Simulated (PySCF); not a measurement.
Problem. What does the PBE0-D3(BJ)/def2-SVP structure of InChI=1S/C6H14O2/c1-4-5-6(7-2)8-3/h6H,4-5H2,1-3H3 look like in three dimensions?

Solution. 
```xyz
22
C6H14O2 angstrom
C      3.0465   -0.5357    0.2264
C      1.6042   -0.1759    0.5410
C      0.7627    0.0502   -0.7061
C     -0.6880    0.3805   -0.4004
O     -0.7204    1.5517    0.3274
C     -2.0068    2.0314    0.6023
O     -1.3200   -0.6275    0.3494
C     -1.7867   -1.7122   -0.3891
H      3.5439    0.2616   -0.3497
H      3.6326   -0.6945    1.1444
H      3.1113   -1.4598   -0.3714
H      1.5622    0.7342    1.1598
H      1.1339   -0.9706    1.1428
H      0.7889   -0.8439   -1.3527
H      1.1751    0.8777   -1.3072
H     -1.2590    0.5074   -1.3535
H     -1.8946    2.9837    1.1377
H     -2.5767    2.2148   -0.3302
H     -2.5803    1.3280    1.2273
H     -0.9696   -2.3154   -0.8292
H     -2.3584   -2.3588    0.2911
H     -2.4547   -1.3937   -1.2142
```

Any rigid rotation of these coordinates is as good. Atoms count from 1 in this order. The C–O distances run from 1.379 Å (C4–O5, drawn single) to 1.406 Å (C4–O7, drawn single), a spread of 0.027 Å. All 3 C–C bonds measure 1.519 to 1.521 Å. Of the pairs four or more bonds apart, O7···H19 is among the closest relative to their van der Waals radii: 2.49 Å, 91 % of the sum of Bondi's values.

Bonds between heavy atoms (Å): C1–C2 1.519, C2–C3 1.521, C3–C4 1.519, C4–O5 1.379, O5–C6 1.400, C4–O7 1.406, O7–C8 1.393.

Theory: PBE0-D3(BJ)/def2-SVP geometry optimisation, gas phase (PySCF).

Point group: C1 (no symmetry element, even within 0.4 Å). Whether it is a minimum is left open (no frequencies). The numbers are those of one conformer (C1–C2–C3–C4 179°, C2–C3–C4–O5 61°, C3–C4–O5–C6 176°, C3–C4–O7–C8 -82°).

Timing: the PBE0-D3(BJ)/def2-SVP geometry optimisation behind this (22 atoms in its input) needed 4.7 min of wall time on one thread (processor not recorded).
